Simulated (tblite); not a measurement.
Computed values, GFN2-xTB/tblite, gas phase, harmonic and unscaled. Errors from tens to a few hundred cm⁻¹ against measured bands are possible. Modes of hydrogen on phosphorus and silicon can be 10 to 20 % off. One conformer each. Thermal functions are those of the rigid rotor and harmonic oscillator, without mixing of conformers.

**Question.** Order these by their heat capacity Cp at 298.15 K, highest first (cal/(mol K)).
A. `COC(=O)c1nnco1`
B. `C=CN(C)[SiH2]P`
C. `C=C(PC)P(C)CCC`
D. `C=CCP(CP)CCC`
E. `C[C@]1(CF)[C@@H]2CC[C@@H]21`
F. `[SiH3]/C=P/c1cccnc1`

**Answer.** C (50.5), D (49.2), F (39.1), B (35.7), E (32.0), A (29.3).

```csv
SMILES,atoms,mass (u),symmetry number,modes under 300 cm⁻¹,ZPE (kcal/mol),S translation (cal/(mol K)),S rotation,S vibration,S,Cp
C=C(PC)P(C)CCC,25,162.07,1,13,130.8,41.2,30.7,45.1,117.0,50.5
C=CCP(CP)CCC,25,162.07,1,12,129.9,41.2,30.9,46.6,118.7,49.2
[SiH3]/C=P/c1cccnc1,17,153.02,1,7,72.5,41.0,30.2,29.9,101.1,39.1
C=CN(C)[SiH2]P,16,119.03,1,7,75.0,40.3,28.5,26.2,94.9,35.7
C[C@]1(CF)[C@@H]2CC[C@@H]21,19,114.08,1,6,102.0,40.1,28.1,19.2,87.4,32.0
COC(=O)c1nnco1,13,128.02,1,6,53.9,40.5,28.6,23.1,92.1,29.3
```

Entropies and Cp are for 298.15 K and 1 bar.

Timing: 3 of the runs behind this (GFN2-xTB harmonic vibrations; inputs of 13 to 19 atoms) took 0.35 to 0.5 s of wall time each, on one thread of Arm Neoverse V1 or Arm Neoverse V2. The hosts were shared with other jobs.
